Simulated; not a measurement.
Values are calculated unless marked as measured or tabulated.
Polarisability of the astatine ion At7+, [Xe] 4f14 5d10, at imaginary frequency. Level of theory: scalar-relativistic Kohn-Sham, LDA (Slater exchange, Perdew-Wang correlation), spin-polarised, spherical densities, finite nucleus; Fermi nuclear charge, rms radius 5.5391 fm (a radial shooting solver on a logarithmic mesh with Libxc functionals). Response by self-consistent Sternheimer equations with the Hartree and adiabatic LDA kernel, the relativistic mass of each level held fixed and spin-orbit coupling left out.

w (hartree)  alpha1(iw) (bohr^3)  alpha2(iw) (bohr^5)
0.00266                    1.843                3.251
0.0143                     1.843                3.250
0.0360                     1.843                3.249
0.0697                     1.842                3.244
0.118                      1.839                3.233
0.186                      1.834                3.208
0.280                      1.822                3.156
0.413                      1.799                3.058
0.605                      1.751                2.885
0.892                      1.657                2.612
1.35                       1.479                2.233
2.12                       1.172                1.761
3.59                      0.7428                1.189
6.94                      0.3271               0.5621
17.5                     0.08652               0.1288

Static values: alpha1 = 1.843 bohr^3 (0.2731 angstrom^3; uncoupled 2.847), alpha2 = 3.251 bohr^5, alpha3 = 7.265 bohr^7. C6 = 7.518, C8 = 60.26, triple-dipole C9 = 9.957 atomic units. One-pole (London) frequency 4 C6 / (3 alpha1^2) = 2.951 hartree, against 4.537 for minus the highest occupied eigenvalue.

The calculation behind this took 2.9 s of wall time on one thread (processor not recorded).
